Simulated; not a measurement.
Reactions of BClH5NSi, SMILES `BN[SiH2]Cl`.

Calculated with an electronic-structure code (gas phase, PBE0-D4/def2-TZVP geometries, no zero-point term in ΔE). CBS: MP2 limit from def2 TZ/QZ plus the TZ coupled-cluster correction, frozen cores. This one scheme is used for every species, atoms too. DFT in def2-TZVPP. Open shells (•) are unrestricted, without spin–orbit coupling. Spin–orbit coupling would lower the free atoms: a little for B, Cl, Si. For Ge outer-core shells are correlated without core-valence functions, so the limit isn't a true one: a few kJ/mol of doubt a bond, and 10 to 20 or more in all where bonds break to atoms. Scalar relativity is left out up to krypton. One conformer a species, not always the lowest. Close contacts that the SMILES don't draw, and that count in the energies: Cl···B 2.18 Å in `B[SiH](N)Cl`.

```json
{"reaction": "`BN[SiH2]Cl` → `B[SiH](N)Cl`", "CCSD(T)/CBS(def2) (kJ/mol)": "?"}
{"reaction": "`BN[SiH2]Cl` + `N[SiH](N)[SiH3]` → `BN[SiH2][SiH3]` + `N[SiH](N)Cl`", "CCSD(T)/CBS(def2) (kJ/mol)": "-18"}
{"reaction": "`BN[SiH2]Cl` + `[OH][GeH3]` → `Cl[SiH2][O][GeH3]` + `BN`", "CCSD(T)/CBS(def2) (kJ/mol)": "-72"}
{"reaction": "`BN[SiH2]Cl` + `NBO` → `NBO[SiH2]Cl` + `BN`", "CCSD(T)/CBS(def2) (kJ/mol)": "-54"}
{"reaction": "`BN[SiH2]Cl` + CH₃NH₂ → `BN[SiH2]NC` + HCl", "CCSD(T)/CBS(def2) (kJ/mol)": "40"}
{"reaction": "`BN[SiH2]Cl` → `BN` + `[SiH]Cl`", "CCSD(T)/CBS(def2) (kJ/mol)": "?"}
{"reaction": "`BN[SiH2]Cl` → `[BH2]`• + `[NH][SiH2]Cl`•", "CCSD(T)/CBS(def2) (kJ/mol)": "637"}
{"reaction": "`BN[SiH2]Cl` + `O[SiH]([SiH3])[GeH3]` → `B[SiH](O)[SiH3]` + `Cl[SiH2][NH][GeH3]`", "CCSD(T)/CBS(def2) (kJ/mol)": "159"}
{"reaction": "`BN[SiH2]Cl` → B• + Cl• + 5 H• + N• + Si•", "CCSD(T)/CBS(def2) (kJ/mol)": "3093"}
{"reaction": "`BN[SiH2]Cl` + H₂O → `BN[SiH2]O` + HCl", "CCSD(T)/CBS(def2) (kJ/mol)": "?"}
```

(1) Fill in the missing values. (An estimate is asked.)

Largest T1 diagnostic: 0.014, for B•.

Results:

(1) The program gave: `BN[SiH2]Cl` → `B[SiH](N)Cl`: +162.9 kJ/mol; `BN[SiH2]Cl` → `BN` + `[SiH]Cl`: +247.2 kJ/mol; `BN[SiH2]Cl` + H₂O → `BN[SiH2]O` + HCl: +1.7 kJ/mol.

Wall times of runs on species here (2 to 14 atoms): PBE0-D4/def2-TZVPP single point (21 runs), 0.2 to 7.5 s each on 2 to 4 threads; PBE0-D4/def2-TZVP relaxation (21 runs), 0.65 s to 5.7 min each on 2 to 4 threads; CCSD(T)/def2-TZVPP single point (21 runs), 0.25 s to 8.5 min each on 2 to 4 threads, plus one NVIDIA H100 GPU for one of the runs; PBE0-D4/def2-TZVP vibrational analysis (19 runs), 0.8 s to 7.6 min each on 2 to 4 threads. They ran on various AMD EPYC, Arm Neoverse and Intel Xeon processors (where recorded). Some hosts and some GPUs were shared with other jobs. The program was a development build.
